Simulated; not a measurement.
**Molecular dynamics of C3H7AlS**

input.yaml

```yaml
crystal:
  periodic: [false, false, false]
  atoms:
    - { symbol: C, position_ang: [-0.297123, 1.248743, 1.423408] }
    - { symbol: C, position_ang: [-0.616015, 0.330724, 0.486399] }
    - { symbol: C, position_ang: [0.232241, -0.022427, -0.735318] }
    - { symbol: Al, position_ang: [1.029366, -1.703482, -0.182381] }
    - { symbol: S, position_ang: [-0.775058, -0.176329, -2.265243] }
    - { symbol: H, position_ang: [0.621496, 1.85311, 1.354319] }
    - { symbol: H, position_ang: [-0.938116, 1.433998, 2.299112] }
    - { symbol: H, position_ang: [-1.55792, -0.241917, 0.598981] }
    - { symbol: H, position_ang: [1.013181, 0.758137, -0.853758] }
    - { symbol: H, position_ang: [0.190973, -2.959208, -0.226432] }
    - { symbol: H, position_ang: [2.440236, -1.68246, 0.360049] }
    - { symbol: H, position_ang: [-1.266261, 1.105712, -2.225136] }
basis:
  gaussian: { orbitals: STO-3G }
hamiltonian:
  xc: pbe
  dispersion: d4
md:
  timestep: 0.5
  n_steps: 500
  ensemble: nvt_langevin
  temperature: 400.0
  initial_velocities: maxwell_boltzmann
  seed: 959777
  friction: 0.001
scf:
  lower_state_search: "off"
```

Launched with:

```bash
$ dft run input.yaml --threads 1 --pin off --max-ram 2048MiB --backend cpu --events-out ev --progress --plain --runs-dir out
```

It starts from a relaxed structure.

Output, in part (step lines, the closing report, with atoms numbered from 0):

```
md step     0: t =     0.00 fs  T =   366.7 K  F+E_penalty+E_count = -20404.84996678 eV  E_kin = 0.568744 eV  (13 SCF iters)
[... lines left out ...]
Total energy: -20404.62823688 eV, -749.8562569515 hartree
Atom 0 at    -0.583119     0.223314     2.037523 Å, force     0.140131     0.317719    -1.513135 eV/Å
Atom 1 at    -0.700280    -0.421181     0.846665 Å, force    -0.142270     0.020052     0.188983 eV/Å
Atom 2 at     0.279016    -0.300041    -0.343403 Å, force    -0.608493    -0.778495     0.163813 eV/Å
Atom 3 at     1.253600    -1.989306    -0.424985 Å, force    -0.138740    -0.234304    -1.140841 eV/Å
Atom 4 at    -0.688940    -0.009398    -1.920415 Å, force     0.654189    -0.309532     0.429078 eV/Å
Atom 5 at     0.243177     0.944493     2.146449 Å, force    -0.058768    -0.024069     0.438852 eV/Å
Atom 6 at    -1.412637     0.246000     2.745357 Å, force     0.006158    -0.224212     0.586921 eV/Å
Atom 7 at    -1.593483    -1.088077     0.698911 Å, force     0.523337     0.343660    -0.127169 eV/Å
Atom 8 at     1.039209     0.478090    -0.142189 Å, force    -0.257872     0.473581     0.008962 eV/Å
Atom 9 at     0.536100    -3.170110    -1.085642 Å, force     0.125770     0.186096     0.456165 eV/Å
Atom 10 at     2.757479    -2.035692    -0.207020 Å, force    -0.216982     0.058724     0.311484 eV/Å
Atom 11 at    -1.238545     1.184363    -1.544683 Å, force    -0.026458     0.170780     0.196886 eV/Å
Dipole moment:     0.106537    -0.004472     0.144096 e Å
```

The steps, from the saved trajectory:

```tsv
time (fs)	T (K)	potential energy less start (eV)
0.0	367	0.000
8.0	125	0.374
16.0	221	0.236
24.0	142	0.368
32.0	177	0.312
40.0	250	0.206
48.0	225	0.269
56.0	202	0.299
64.0	182	0.329
72.0	199	0.292
80.0	228	0.261
88.0	254	0.193
96.0	210	0.269
104.0	140	0.369
112.0	195	0.295
120.0	211	0.297
128.0	261	0.184
136.0	185	0.293
144.0	229	0.219
152.0	155	0.319
160.0	191	0.256
168.0	226	0.210
176.0	178	0.283
184.0	210	0.242
192.0	159	0.324
200.0	239	0.202
208.0	152	0.332
216.0	248	0.186
224.0	190	0.299
232.0	174	0.308
240.0	284	0.154
248.0	230	0.265
```

All steps were run. The mean temperature of the second half is 49 % below the set value. A run of 0.25 ps of so small a system gives no equilibrium averages. Limits of this set-up: minimal basis.

The same pairs are bonded in the first frame and the last. Pairs count as bonded within 1.25 times the sum of covalent radii (0.12 Å more for H–H).

Last frame:

```xyz
12
Properties=species:S:1:pos:R:3
C -0.583 0.223 2.038
C -0.700 -0.421 0.847
C 0.279 -0.300 -0.343
Al 1.254 -1.989 -0.425
S -0.689 -0.009 -1.920
H 0.243 0.945 2.146
H -1.413 0.246 2.745
H -1.593 -1.088 0.699
H 1.039 0.478 -0.142
H 0.536 -3.170 -1.086
H 2.757 -2.036 -0.207
H -1.238 1.184 -1.545
```

Time of the run: 13 min on 1 thread of Arm Neoverse V2 (shared host), peak memory 0.08 GiB.
